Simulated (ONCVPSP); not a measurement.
**What the settings do to the ONCV potential of Es**

Base potential:

ONCVPSP 4.0.1 input, shortened (lines: element, Z, core and valence counts, functional; n l f; lmax; l rc ep ncon nbas qcut; lloc lpopt rc5 dvloc0; l nproj debl; icmod fcfact rcfact), PBE, scalar-relativistic:

```
  Es 99.00   13    5        4      upf
    1    0    2.00
    2    0    2.00
    2    1    6.00
    3    0    2.00
    3    1    6.00
    3    2   10.00
    4    0    2.00
    4    1    6.00
    4    2   10.00
    4    3   14.00
    5    0    2.00
    5    1    6.00
    5    2   10.00
    5    3   10.00
    6    0    2.00
    6    1    6.00
    6    2    1.00
    7    0    2.00
    3
    0    2.05    0.00    5    9    5.40
    1    2.60    0.00    4    7    6.00
    2    3.25    0.00    3    8    5.40
    3    1.00    0.00    5    9   12.30
    4    5    0.90    0.00
    0    2    1.40
    1    1    1.70
    2    1    3.30
    3    2    1.50
    1    0.25    0.00
```

Cutoffs, loose and tight: the cutoffs (Ha) at which the residual kinetic energy of the hardest occupied pseudo-wave falls to 1 and 0.1 mHa per electron. They do not see the model core or the augmentation charge, which bear on the density cutoff. Test errors are all-electron minus pseudo excitation energies from the reference, over the configurations 5f11 6s2 6p6 6d0 7s2; 5f11 6s2 6p6 6d0 7s1; 5f11 6s2 6p6 6d0 7s0; 5f12 6s2 6p6 6d0 7s0. A dash means not determined; rows that change the core or the reference have their own tests.

A true bound ghost makes a file unfit for plane-wave use even where its test errors are small: the radial tests pick states by their node count and pass the ghost by.

```tsv
change	outcome	cutoff, loose	cutoff, tight	bound ghosts	GHOST(+) flags above zero	largest test error (meV)
base	generated	120 Ha	305 Ha	s, p, d	s, f	-56
s: rc 1.52	generated	120 Ha	305 Ha	s, p, d	f	-82
s: rc 1.7	generated	120 Ha	305 Ha	s, p, d	s, f	-74
s: rc 2	generated	120 Ha	305 Ha	s, p, d	s, f	-58
s: rc 2.26	generated	120 Ha	305 Ha	s, p, d	f	-45
s: rc 2.66	generated	120 Ha	305 Ha	s, p, d	f	-38
s: rc 2.88	generated	120 Ha	305 Ha	s, p, d	f	-36
```

Reading the sweep of the s radius (base included, trends over the rows without a ghost): Bound ghosts are found at 1.52, 1.7, 2, 2.05, 2.26, 2.66, 2.88 bohr. Every judged row has one, so this setting neither creates nor removes them.

Run times: 7 timed runs behind this needed 7.2 to 8.9 s of wall time each (median 7.9 s), on one thread (processor not recorded).
